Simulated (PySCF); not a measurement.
H2O2Zn, triplet, geometry from GFN2-xTB (such geometries of metal compounds can be far from the true shape) (a higher spin typed on purpose: for a closed-shell molecule this is an excited state).

Input for PySCF:
```python
from pyscf import gto, scf, solvent

mol = gto.Mole()
mol.atom = '''
    Zn   -0.11575550    0.65403390   -0.01602038
    O     1.15703791   -0.85931186   -0.34038196
    H     1.03069488   -1.52025164   -1.02095577
    O    -0.79488944   -1.18687483    0.39050273
    H    -0.45521746   -1.73127188    1.10060093
'''
mol.basis = 'def2-svp'
mol.spin = 2
mol.verbose = 3
mol.build()

mf = scf.UHF(mol)
mf = mf.PCM()
mf.with_solvent.method = 'IEF-PCM'
mf.with_solvent.eps = 4.7113
mf.kernel()
mf.analyze()
```

What does this run give for the HOMO energy, dipole moment, <S^2>, nuclear repulsion energy?


```
Item                            Value
------------------------  -----------
HOMO energy                  -6.84 eV
dipole moment                  0.93 D
<S^2>                           2.034
nuclear repulsion energy  167.4484 Eh
```

These values belong to the state on which the SCF converged, which isn't shown to be the lowest.

Roughly what does it cost on one core?

roughly 12 core-seconds.
